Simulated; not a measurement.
Results at the PBE0-D4/def2-TZVP geometry: HOMO energy (B3LYP/def2-TZVPP) -7.60 eV; HOMO energy (PBE0/def2-TZVPP) -7.84 eV; size of the dipole moment (PBE/def2-TZVPP) 1.98 D.

Each molecule was computed in one conformer, which needn't be the lowest.

(1) Which molecule gave them?
A. `[GeH3][CH2][TeH]`
B. `O[SiH]1CB(F)C1`
C. `BC(=C)O[SiH2]F`
D. `[SeH]C1O[SiH2]1`

Results:

(1) B. The others give `[SeH]C1O[SiH2]1`: -6.47, -6.69, 2.20; `[GeH3][CH2][TeH]`: -5.96, -6.17, 1.09; `BC(=C)O[SiH2]F`: -7.42, -7.64, 1.50.

B3LYP here is the variant with VWN-RPA as its local correlation; programs differ in this.

Wall-clock times of runs on species here: PBE0-D4/def2-TZVP relaxation (4 runs), 20 to 43 s each. They ran on 4 threads of Arm Neoverse V1 or Arm Neoverse V2. Shared hosts; development build.
